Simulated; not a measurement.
Compare A (`F[C]1=C([SiH3])[CH2][AlH]1`) with its isomer B (`C#C[SiH2][CH](F)[AlH2]`).

Gas-phase electronic energies from the program, PBE0-D4/def2-TZVP geometries. CCSD(T)/CBS adds triple-zeta CCSD(T) − MP2 to the extrapolated MP2 energy (def2 sets, frozen cores). Functionals use def2-TZVPP. B3LYP here is the variant with VWN-RPA as its local correlation; programs differ in this. Each species was taken in one conformer, which may not be the lowest.

Which is lower in electronic energy at CCSD(T)/CBS, and by how much? (An estimate is asked.)

Computed: A, by 15.8 kcal/mol.

Give E(B) − E(A) in kcal/mol with CCSD/def2-TZVPP, B2PLYP, HF/def2-TZVPP, CCSD(T)/def2-TZVPP, B3LYP, PBE-D4, PBE0-D4. (Best estimate.)

The program gave: CCSD/def2-TZVPP 16.6, B2PLYP 16.9, HF/def2-TZVPP 15.1, CCSD(T)/def2-TZVPP 16.7, B3LYP 17.7, PBE-D4 20.7, PBE0-D4 21.7. None reverses the order clearly.

Largest T1 diagnostic: 0.013.

The D4 term adds −0.9 kcal/mol with B3LYP and −0.5 kcal/mol with PBE0; it sums over pairs of atoms, weighted by their polarisabilities, and B3LYP, whose exchange is more repulsive, gets the larger term. In def2-TZVPP, CCSD(T) changes the Hartree–Fock value by +1.6 kcal/mol (the triples alone add +0.1 kcal/mol) and MP2 changes it by +2.1 kcal/mol.

Wall times of runs on species here (12 atoms): PBE-D4/def2-TZVPP single point (2 runs), 3.2 to 3.6 s each; PBE0-D4/def2-TZVPP single point (2 runs), 4.2 to 4.4 s each; PBE0-D4/def2-TZVP relaxation (2 runs), 58 s to 2 min each; CCSD(T)/def2-TZVPP single point (2 runs), 4.5 to 5 min each. They ran on 4 threads of Arm Neoverse V1 or Arm Neoverse V2. The hosts were shared, and the program was a development build.
